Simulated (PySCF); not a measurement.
PySCF input (BP86/def2-TZVPD):

```python
from pyscf import gto, scf, dft

mol = gto.M(
    atom='''
    Al    0.03958841    0.04681666    1.24054005
    Al   -0.03958841   -0.04681666   -1.24054005
    H     1.32878707   -0.34647556    2.14043714
    H    -1.19064031    0.50984583    2.18852106
    H     1.19064031   -0.50984583   -2.18852106
    H    -1.32878707    0.34647556   -2.14043714
    ''',
    basis='def2-tzvpd',
    charge=-1,
    spin=1,
    verbose=4,
)

mf = dft.UKS(mol, xc='bp86').density_fit(auxbasis='def2-universal-jkfit')
mf.grids.level = 3
mf.conv_tol = 1e-9
mf.max_cycle = 100
mf.max_memory = 1500
mf.kernel()
if not mf.converged:
    mf = mf.newton()
    mf.kernel(mf.make_rdm1())
for _ in range(2):
    mo, _, stable, _ = mf.stability(return_status=True)
    if stable:
        break
    mf.kernel(mf.make_rdm1(mo, mf.mo_occ))
mf.analyze()
```

Output:

```
PySCF version 2.14.0

[INPUT] verbose = 4
[INPUT] num. atoms = 6
[INPUT] num. electrons = 31
[INPUT] charge = -1
[INPUT] spin (= nelec alpha-beta = 2S) = 1
[INPUT] symmetry False subgroup None
[INPUT] Mole.unit = angstrom
[INPUT] Symbol           X                Y                Z      unit          X                Y                Z       unit  Magmom
[INPUT]  1 Al     0.039588410000   0.046816660000   1.240540050000 AA    0.074811252607   0.088470665467   2.344280941054 Bohr   0.0
[INPUT]  2 Al    -0.039588410000  -0.046816660000  -1.240540050000 AA   -0.074811252607  -0.088470665467  -2.344280941054 Bohr   0.0
[INPUT]  3 H      1.328787070000  -0.346475560000   2.140437140000 AA    2.511043640163  -0.654743917255   4.044839981447 Bohr   0.0
[INPUT]  4 H     -1.190640310000   0.509845830000   2.188521060000 AA   -2.249984098767   0.963468984452   4.135705421243 Bohr   0.0
[INPUT]  5 H      1.190640310000  -0.509845830000  -2.188521060000 AA    2.249984098767  -0.963468984452  -4.135705421243 Bohr   0.0
[INPUT]  6 H     -1.328787070000   0.346475560000  -2.140437140000 AA   -2.511043640163   0.654743917255  -4.044839981447 Bohr   0.0

nuclear repulsion = 61.3492434340405
number of shells = 50
number of NR pGTOs = 182
number of NR cGTOs = 122
basis = def2-tzvpd
ecp = {}

******** <class 'pyscf.df.df_jk.DFUKS'> ********
method = DFUKS
initial guess = minao
damping factor = 0
level_shift factor = 0
DIIS = <class 'pyscf.scf.diis.CDIIS'>
diis_start_cycle = 1
diis_space = 8
diis_damp = 0
SCF conv_tol = 1e-09
SCF conv_tol_grad = None
SCF max_cycles = 100
direct_scf = False
number electrons alpha = 16  beta = 15
XC library pyscf.dft.libxc version 7.1.2
    S. Lehtola, C. Steigemann, M. J. T. Oliveira, and M. A. L. Marques,  SoftwareX 7, 1–5 (2018)
XC functionals = bp86
    A. D. Becke,  Phys. Rev. A 38, 3098 (1988)
    J. P. Perdew,  Phys. Rev. B 33, 8822 (1986)
    J. P. Perdew,  Phys. Rev. B 34, 7406–7406 (1986)
radial grids:
    Treutler-Ahlrichs [JCP 102, 346 (1995); DOI:10.1063/1.469408] (M4) radial grids

becke partition: Becke, JCP 88, 2547 (1988); DOI:10.1063/1.454033
pruning grids: <function nwchem_prune>
grids dens level: 3
symmetrized grids: False
atomic radii adjust function: <function treutler_atomic_radii_adjust>
small_rho_cutoff = 0
Set gradient conv threshold to 3.16228e-05
tot grids = 77592
init E= -487.019941701878
  alpha nocc = 16  HOMO = -0.146235142804072  LUMO = -0.0721446735903797
  beta  nocc = 15  HOMO = -0.258732365648042  LUMO = -0.146235142804073

WARN: HOMO -0.146235142804072 >= LUMO -0.146235142804073
[...]
  beta  nocc = 15  HOMO = -0.0366063108492884  LUMO = 0.0566688984327417
  HOMO = 0.0234509301191  LUMO = 0.0566688984327  gap/eV = 0.90391
Extra cycle  E= -487.323772700822  delta_E= -4.55e-13  |g|= 2.87e-07  |ddm|= 2.41e-06
converged SCF energy = -487.323772700822  <S^2> = 0.75457768  2S+1 = 2.0045725
uhf_internal: lowest eigs of H = [0.15879772 0.16172928 0.18255806]
<class 'pyscf.df.df_jk.DFUKS'> wavefunction is stable in the internal stability analysis
**** SCF Summaries ****
Total Energy =                        -487.323772700821564
Nuclear Repulsion Energy =              61.349243434040517
One-electron Energy =                 -804.645505418283619
Two-electron Energy =                  255.972489283421481
Two-electron Coulomb Energy =          294.919733141261077
DFT Exchange-Correlation Energy =      -38.947243857839602
HOMO-LUMO gap [eV] =                     0.903906958583057
**** MO energy ****
                             alpha | beta                alpha | beta
MO #1   energy= -55.2109531093754  | -55.2102069504213  occ= 1 | 1
MO #2   energy= -55.2109260174031  | -55.2101798803051  occ= 1 | 1
MO #3   energy= -3.73669216638401  | -3.73575828228161  occ= 1 | 1
MO #4   energy= -3.73659446128675  | -3.73565926955241  occ= 1 | 1
MO #5   energy= -2.34338338508595  | -2.34067867131986  occ= 1 | 1
MO #6   energy= -2.34329070068872  | -2.34058697392259  occ= 1 | 1
MO #7   energy= -2.33662163183228  | -2.33606100072097  occ= 1 | 1
MO #8   energy= -2.33652441581894  | -2.33596302834432  occ= 1 | 1
MO #9   energy= -2.33629814563731  | -2.33588308660486  occ= 1 | 1
MO #10  energy= -2.33522046956851  | -2.33479836272373  occ= 1 | 1
MO #11  energy= -0.205237948321749 | -0.19681543139594  occ= 1 | 1
MO #12  energy= -0.168791998358081 | -0.164035404673433 occ= 1 | 1
MO #13  energy= -0.0937050037975808 | -0.0926373959092981 occ= 1 | 1
MO #14  energy= -0.0826024984654694 | -0.0821436097375319 occ= 1 | 1
MO #15  energy= -0.0439252140288833 | -0.0366063108492884 occ= 1 | 1
MO #16  energy= 0.0234509301190844 | 0.0566688984327417 occ= 1 | 0
MO #17  energy= 0.0953986463825984 | 0.117181074160922  occ= 0 | 0
MO #18  energy= 0.118407184346243  | 0.122571813317096  occ= 0 | 0
MO #19  energy= 0.120768887710969  | 0.127073398982932  occ= 0 | 0
MO #20  energy= 0.141015480129637  | 0.146173752036264  occ= 0 | 0
MO #21  energy= 0.152767096125253  | 0.156966539976692  occ= 0 | 0
MO #22  energy= 0.155357514391721  | 0.169261252819658  occ= 0 | 0
MO #23  energy= 0.16414661124575   | 0.172896899242088  occ= 0 | 0
MO #24  energy= 0.165418617994454  | 0.173175374653819  occ= 0 | 0
MO #25  energy= 0.169828570256182  | 0.175354380675396  occ= 0 | 0
MO #26  energy= 0.187009338239734  | 0.18775845275632   occ= 0 | 0
MO #27  energy= 0.194975466275036  | 0.200894040436064  occ= 0 | 0
MO #28  energy= 0.199509428186687  | 0.20523613131065   occ= 0 | 0
MO #29  energy= 0.203471640806632  | 0.211448325968848  occ= 0 | 0
MO #30  energy= 0.207008029311828  | 0.214808153915793  occ= 0 | 0
MO #31  energy= 0.232319322728333  | 0.240332987802207  occ= 0 | 0
MO #32  energy= 0.266156260962329  | 0.2685433332918    occ= 0 | 0
MO #33  energy= 0.267689081456021  | 0.274730436953193  occ= 0 | 0
MO #34  energy= 0.277367048217416  | 0.282625016630779  occ= 0 | 0
MO #35  energy= 0.288917454048432  | 0.293985939547337  occ= 0 | 0
MO #36  energy= 0.29433558051414   | 0.306096104632921  occ= 0 | 0
MO #37  energy= 0.302217732247379  | 0.314159791351612  occ= 0 | 0
MO #38  energy= 0.308639306719211  | 0.319897888216461  occ= 0 | 0
MO #39  energy= 0.320187214726152  | 0.330297386579989  occ= 0 | 0
MO #40  energy= 0.324434089380273  | 0.336524673293337  occ= 0 | 0
MO #41  energy= 0.326235402788234  | 0.337271670972232  occ= 0 | 0
MO #42  energy= 0.337557833610669  | 0.338689448078453  occ= 0 | 0
MO #43  energy= 0.357550116290096  | 0.365091920030592  occ= 0 | 0
MO #44  energy= 0.371787212081533  | 0.388056122983322  occ= 0 | 0
MO #45  energy= 0.374603868397731  | 0.388790407544767  occ= 0 | 0
MO #46  energy= 0.387259011418324  | 0.393273540433447  occ= 0 | 0
MO #47  energy= 0.38737523310851   | 0.400342127024821  occ= 0 | 0
MO #48  energy= 0.405880404795548  | 0.413615809468192  occ= 0 | 0
MO #49  energy= 0.417181206637047  | 0.426072834056746  occ= 0 | 0
MO #50  energy= 0.419306203570365  | 0.434977462890335  occ= 0 | 0
MO #51  energy= 0.439255254615794  | 0.446825009701135  occ= 0 | 0
MO #52  energy= 0.445847810105664  | 0.449053645671162  occ= 0 | 0
MO #53  energy= 0.448193258618009  | 0.463346063600568  occ= 0 | 0
MO #54  energy= 0.466335270030514  | 0.474205869541473  occ= 0 | 0
MO #55  energy= 0.486284436529631  | 0.509448468745793  occ= 0 | 0
MO #56  energy= 0.509813007510498  | 0.521086999459742  occ= 0 | 0
MO #57  energy= 0.517810550908588  | 0.523416511569454  occ= 0 | 0
MO #58  energy= 0.556292375787269  | 0.562752624057781  occ= 0 | 0
MO #59  energy= 0.573927408324142  | 0.582124171728598  occ= 0 | 0
MO #60  energy= 0.584872029811382  | 0.590337001608416  occ= 0 | 0
MO #61  energy= 0.589780819556252  | 0.594219148997589  occ= 0 | 0
MO #62  energy= 0.591486571556872  | 0.604635839028232  occ= 0 | 0
MO #63  energy= 0.667996842337021  | 0.672012303757984  occ= 0 | 0
MO #64  energy= 0.675023233023333  | 0.67697149689473   occ= 0 | 0
MO #65  energy= 0.693254052913076  | 0.703408212678374  occ= 0 | 0
MO #66  energy= 0.728925812326915  | 0.738218350503383  occ= 0 | 0
MO #67  energy= 0.778685140226036  | 0.787126382149985  occ= 0 | 0
MO #68  energy= 0.831866173063913  | 0.848433783717955  occ= 0 | 0
MO #69  energy= 0.850476463203277  | 0.85884217187547   occ= 0 | 0
MO #70  energy= 0.864607194858045  | 0.877973872847994  occ= 0 | 0
MO #71  energy= 0.870267144805699  | 0.891044283247669  occ= 0 | 0
MO #72  energy= 0.889668776121644  | 0.891210278108635  occ= 0 | 0
MO #73  energy= 0.907675309073838  | 0.936409670605585  occ= 0 | 0
MO #74  energy= 0.921907936651406  | 0.939952136078136  occ= 0 | 0
MO #75  energy= 0.940287062381521  | 0.957908298059129  occ= 0 | 0
MO #76  energy= 0.942298928246936  | 0.96132473404748   occ= 0 | 0
MO #77  energy= 0.974602554267965  | 0.980513464171246  occ= 0 | 0
MO #78  energy= 0.976501812038119  | 0.99083499124211   occ= 0 | 0
MO #79  energy= 0.999858600662035  | 1.01980458927293   occ= 0 | 0
MO #80  energy= 1.02070873411742   | 1.03565198547428   occ= 0 | 0
MO #81  energy= 1.05204485605724   | 1.06854033216973   occ= 0 | 0
MO #82  energy= 1.06541072325486   | 1.07478391213978   occ= 0 | 0
MO #83  energy= 1.067763316874     | 1.07554175750032   occ= 0 | 0
MO #84  energy= 1.07988615083228   | 1.08282518309671   occ= 0 | 0
MO #85  energy= 1.08637308471295   | 1.10279634407729   occ= 0 | 0
MO #86  energy= 1.08906034668031   | 1.10454332176831   occ= 0 | 0
MO #87  energy= 1.08918520785376   | 1.11032844786748   occ= 0 | 0
MO #88  energy= 1.23593563238597   | 1.23842617780919   occ= 0 | 0
MO #89  energy= 1.24960724110104   | 1.27290326878587   occ= 0 | 0
MO #90  energy= 1.25859263622791   | 1.27299933741677   occ= 0 | 0
MO #91  energy= 1.33022103560897   | 1.34148024746643   occ= 0 | 0
MO #92  energy= 1.38783666590724   | 1.39170861969615   occ= 0 | 0
MO #93  energy= 1.82256374078309   | 1.82892396962947   occ= 0 | 0
MO #94  energy= 1.8540034310616    | 1.85295183233531   occ= 0 | 0
MO #95  energy= 1.89286518528164   | 1.89184075486996   occ= 0 | 0
MO #96  energy= 1.89947508746967   | 1.90471884487456   occ= 0 | 0
MO #97  energy= 1.93414279203257   | 1.93698893640978   occ= 0 | 0
MO #98  energy= 2.01421881243269   | 2.02288711459526   occ= 0 | 0
MO #99  energy= 2.02369462341652   | 2.02532957090045   occ= 0 | 0
MO #100 energy= 2.02650541721294   | 2.03022060949261   occ= 0 | 0
MO #101 energy= 2.16739784158302   | 2.18121410435787   occ= 0 | 0
MO #102 energy= 2.1960022963959    | 2.1968195486765    occ= 0 | 0
MO #103 energy= 2.20108159961564   | 2.20250086892029   occ= 0 | 0
MO #104 energy= 2.22638590967759   | 2.22766395109155   occ= 0 | 0
[...]
```

It need not be the lowest isomer of its formula.
